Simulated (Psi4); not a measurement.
Here is a job for Psi4.
```
memory 2 GB

molecule {
1 2
C     1.21345303    0.27761551    0.17430656
N     0.03751869   -0.26276197   -0.35002414
C    -1.24784022   -0.03678500    0.14650277
H     1.92869828   -0.51779860    0.43796710
H     1.01682614    0.90235343    1.04484140
H     1.75201387    0.86309442   -0.58857406
H     0.12435315   -0.87090672   -1.16013127
H    -1.73453079   -0.98553706    0.42546873
H    -1.90726403    0.36768397   -0.63793418
H    -1.23640431    0.63546126    1.00367526
}

set {
  basis def2-sv(p)
  reference uks
}

energy('pbe0')
print_variables()
```

Question: What does this run give for the total energy, <S^2>, number of basis functions, nuclear repulsion energy?

Answer: 
total energy: -134.5818 Eh
<S^2>: 0.755
number of basis functions: 56
nuclear repulsion energy: 85.1326 Eh

These values belong to the state on which the SCF converged, which isn't shown to be the lowest.

Question: Roughly what does it cost on one core?

Answer: around 14 core-seconds (rough).
